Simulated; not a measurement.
# Molecular dynamics of BClH5OP

Input:

```yaml
crystal:
  periodic: [false, false, false]
  atoms:
    - { symbol: B, position_ang: [0.239318, 0.351196, 0.211276] }
    - { symbol: Cl, position_ang: [-0.553625, -0.682995, 2.040136] }
    - { symbol: O, position_ang: [1.5414, -0.029235, -0.011533] }
    - { symbol: H, position_ang: [1.565638, -0.867181, -0.516603] }
    - { symbol: H, position_ang: [-0.709476, 0.215242, -0.510405] }
    - { symbol: P, position_ang: [0.232723, 2.412628, 1.074015] }
    - { symbol: H, position_ang: [1.604127, 2.422832, 0.682168] }
    - { symbol: H, position_ang: [-0.31975, 2.734394, -0.203232] }
    - { symbol: H, position_ang: [-0.159056, 0.859318, 1.62798] }
basis:
  gaussian: { orbitals: "6-31G*" }
hamiltonian:
  xc: revpbe
md:
  timestep: 0.5
  n_steps: 200
  ensemble: nve
  temperature: 300.0
  initial_velocities: maxwell_boltzmann
  seed: 4647
```

Run as:

```bash
$ dft run input.yaml --threads 1 --pin off --max-ram 2048MiB --backend cpu --events-out ev --progress --plain --runs-dir out
```

It starts at the highest image of a converged band. Of that band: The profile has 2 maxima (images 4, 6) with wells between them (image 5): this band takes more than one step, which may be the mechanism or a detour left from its start path. Neighbouring images differ by up to 2.0 eV, so the band resolves the path poorly. A vibrational analysis at the climbing image gives one clearly imaginary mode, 726i cm⁻¹: a first-order saddle point.

Output, in part (one step line in 7, the closing report, with atoms numbered from 0):

```
md step     0: t =     0.00 fs  T =   300.0 K  F+E_penalty+E_count = -24609.94298355 eV  E_kin = 0.271446 eV  conserved = -24609.67153755 eV  (27 SCF iters)
md step     7: t =     3.50 fs  T =   199.2 K  F+E_penalty+E_count = -24609.85126877 eV  E_kin = 0.180210 eV  conserved = -24609.67105911 eV  (30 SCF iters)
md step    14: t =     7.00 fs  T =   113.4 K  F+E_penalty+E_count = -24609.77367589 eV  E_kin = 0.102592 eV  conserved = -24609.67108403 eV  (30 SCF iters)
md step    21: t =    10.50 fs  T =   126.2 K  F+E_penalty+E_count = -24609.78526781 eV  E_kin = 0.114207 eV  conserved = -24609.67106119 eV  (31 SCF iters)
md step    28: t =    14.00 fs  T =   196.9 K  F+E_penalty+E_count = -24609.84945872 eV  E_kin = 0.178155 eV  conserved = -24609.67130334 eV  (30 SCF iters)
md step    35: t =    17.50 fs  T =   201.0 K  F+E_penalty+E_count = -24609.85299203 eV  E_kin = 0.181841 eV  conserved = -24609.67115081 eV  (29 SCF iters)
md step    42: t =    21.00 fs  T =   225.3 K  F+E_penalty+E_count = -24609.87491412 eV  E_kin = 0.203853 eV  conserved = -24609.67106111 eV  (30 SCF iters)
md step    49: t =    24.50 fs  T =   309.0 K  F+E_penalty+E_count = -24609.95085085 eV  E_kin = 0.279551 eV  conserved = -24609.67129981 eV  (30 SCF iters)
md step    56: t =    28.00 fs  T =   412.9 K  F+E_penalty+E_count = -24610.04465354 eV  E_kin = 0.373626 eV  conserved = -24609.67102777 eV  (28 SCF iters)
md step    63: t =    31.50 fs  T =   587.6 K  F+E_penalty+E_count = -24610.20302415 eV  E_kin = 0.531644 eV  conserved = -24609.67138011 eV  (29 SCF iters)
md step    70: t =    35.00 fs  T =   763.4 K  F+E_penalty+E_count = -24610.36179323 eV  E_kin = 0.690765 eV  conserved = -24609.67102835 eV  (29 SCF iters)
md step    77: t =    38.50 fs  T =  1045.9 K  F+E_penalty+E_count = -24610.61833234 eV  E_kin = 0.946339 eV  conserved = -24609.67199349 eV  (28 SCF iters)
md step    84: t =    42.00 fs  T =  1037.1 K  F+E_penalty+E_count = -24610.60966274 eV  E_kin = 0.938383 eV  conserved = -24609.67128003 eV  (27 SCF iters)
md step    91: t =    45.50 fs  T =   952.4 K  F+E_penalty+E_count = -24610.53293817 eV  E_kin = 0.861718 eV  conserved = -24609.67121984 eV  (28 SCF iters)
md step    98: t =    49.00 fs  T =   960.6 K  F+E_penalty+E_count = -24610.54058371 eV  E_kin = 0.869188 eV  conserved = -24609.67139548 eV  (27 SCF iters)
md step   105: t =    52.50 fs  T =   955.0 K  F+E_penalty+E_count = -24610.53519384 eV  E_kin = 0.864064 eV  conserved = -24609.67113021 eV  (28 SCF iters)
md step   112: t =    56.00 fs  T =   888.7 K  F+E_penalty+E_count = -24610.47589997 eV  E_kin = 0.804144 eV  conserved = -24609.67175558 eV  (28 SCF iters)
md step   119: t =    59.50 fs  T =   779.7 K  F+E_penalty+E_count = -24610.37622138 eV  E_kin = 0.705492 eV  conserved = -24609.67072972 eV  (28 SCF iters)
md step   126: t =    63.00 fs  T =   954.5 K  F+E_penalty+E_count = -24610.53547924 eV  E_kin = 0.863640 eV  conserved = -24609.67183933 eV  (27 SCF iters)
md step   133: t =    66.50 fs  T =  1009.2 K  F+E_penalty+E_count = -24610.58484896 eV  E_kin = 0.913151 eV  conserved = -24609.67169755 eV  (30 SCF iters)
md step   140: t =    70.00 fs  T =   960.7 K  F+E_penalty+E_count = -24610.54027922 eV  E_kin = 0.869264 eV  conserved = -24609.67101484 eV  (29 SCF iters)
md step   147: t =    73.50 fs  T =  1026.1 K  F+E_penalty+E_count = -24610.60020940 eV  E_kin = 0.928475 eV  conserved = -24609.67173426 eV  (30 SCF iters)
md step   154: t =    77.00 fs  T =  1036.7 K  F+E_penalty+E_count = -24610.60907549 eV  E_kin = 0.938042 eV  conserved = -24609.67103343 eV  (29 SCF iters)
md step   161: t =    80.50 fs  T =  1062.8 K  F+E_penalty+E_count = -24610.63299925 eV  E_kin = 0.961600 eV  conserved = -24609.67139904 eV  (29 SCF iters)
md step   168: t =    84.00 fs  T =  1061.1 K  F+E_penalty+E_count = -24610.63149977 eV  E_kin = 0.960114 eV  conserved = -24609.67138555 eV  (29 SCF iters)
md step   175: t =    87.50 fs  T =  1040.8 K  F+E_penalty+E_count = -24610.61286555 eV  E_kin = 0.941749 eV  conserved = -24609.67111675 eV  (29 SCF iters)
md step   182: t =    91.00 fs  T =   988.6 K  F+E_penalty+E_count = -24610.56629617 eV  E_kin = 0.894480 eV  conserved = -24609.67181643 eV  (28 SCF iters)
md step   189: t =    94.50 fs  T =   833.7 K  F+E_penalty+E_count = -24610.42505474 eV  E_kin = 0.754331 eV  conserved = -24609.67072338 eV  (29 SCF iters)
md step   196: t =    98.00 fs  T =   968.9 K  F+E_penalty+E_count = -24610.54829353 eV  E_kin = 0.876679 eV  conserved = -24609.67161425 eV  (29 SCF iters)
md step   200: t =   100.00 fs  T =  1020.0 K  F+E_penalty+E_count = -24610.59391692 eV  E_kin = 0.922952 eV  conserved = -24609.67096454 eV  (27 SCF iters)
Total energy: -24610.59395914 eV, -904.4226463386 hartree
Atom 0 at     0.730617     1.123665    -0.535960 Å, force     1.342090    -1.142350    -0.484411 eV/Å
Atom 1 at    -0.881328    -1.010795     2.594703 Å, force     0.297893     1.037094    -1.425926 eV/Å
Atom 2 at     1.738323     0.134098    -0.311677 Å, force    -1.089088     1.449273     0.060942 eV/Å
Atom 3 at     2.156050    -0.190450    -1.138853 Å, force    -0.490450     0.008272     0.031706 eV/Å
Atom 4 at     0.286486     1.310431    -1.654497 Å, force     0.034772    -0.266165     0.052064 eV/Å
Atom 5 at     0.320450     2.427278     0.854792 Å, force     0.525438    -0.294022     0.169889 eV/Å
Atom 6 at     1.561651     2.952768     0.289538 Å, force    -0.265438     0.223765     0.309391 eV/Å
Atom 7 at    -0.505342     3.230604     0.010089 Å, force    -0.040629     0.068504    -0.170782 eV/Å
Atom 8 at    -1.082533    -1.737158     3.583928 Å, force    -0.314587    -1.084370     1.457128 eV/Å
Dipole moment:     0.090623    -0.261153    -0.214359 e Å
```

The run went to its last step. The conserved energy stayed within 0.097 meV per atom of its start (net change 0.064 meV per atom), so the integration is sound. The kinetic energy rose, since the run started high on the potential surface and went downhill. It ends in pieces (BH4OP + ClH), so much of that is their flight and rotation, not heat. A run of 0.1 ps of so small a system gives no equilibrium averages. The orbitals stay closed-shell, which can raise the energy where a bond breaks towards radicals; this wasn't checked here.

Between its relaxed ends the band would form B1–P6, Cl2–H9 and break B1–Cl2, P6–H9. These pairs go: B1–P6 2.23 → 1.95 Å, Cl2–H9 1.64 → 1.24 Å, B1–Cl2 2.25 → 4.12 Å, P6–H9 1.70 → 5.17 Å. In the last frame they stand as after the step (other bonds may differ from the relaxed reactants and products). It ends as BH4OP + ClH. Pairs count as bonded within 1.25 times the sum of covalent radii (0.12 Å more for H–H).

Last frame:

```xyz
9
Properties=species:S:1:pos:R:3
B 0.731 1.124 -0.536
Cl -0.881 -1.011 2.595
O 1.738 0.134 -0.312
H 2.156 -0.190 -1.139
H 0.286 1.310 -1.655
P 0.320 2.427 0.855
H 1.562 2.953 0.289
H -0.505 3.231 0.010
H -1.083 -1.737 3.584
```

The run took 13 min on 1 thread of Arm Neoverse N1 (shared host), peak memory 0.12 GiB.
